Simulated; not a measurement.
Harmonic frequencies (cm⁻¹) at PBE0-D4/def2-TZVP from the program: 100, 115, 176, 306, 395, 479, 594, 616, 665, 852, 930, 934, 941, 1927, 2210, 2228, 2240, 3886.

Each molecule was computed in one conformer, which needn't be the lowest.

Which molecule is it?
A. `[OH][SbH][SiH3]`
B. `[SiH3][O][SbH2]`
C. `O[Si@]1(Cl)O[C@@H]1F`
D. `FC([SiH3])Cl`

A.

Wall times of runs on species here: PBE0-D4/def2-TZVP vibrational analysis (4 runs), 90 s to 2.3 min each. They ran on 2 to 4 threads of various AMD EPYC and Arm Neoverse processors. Shared hosts; development build.
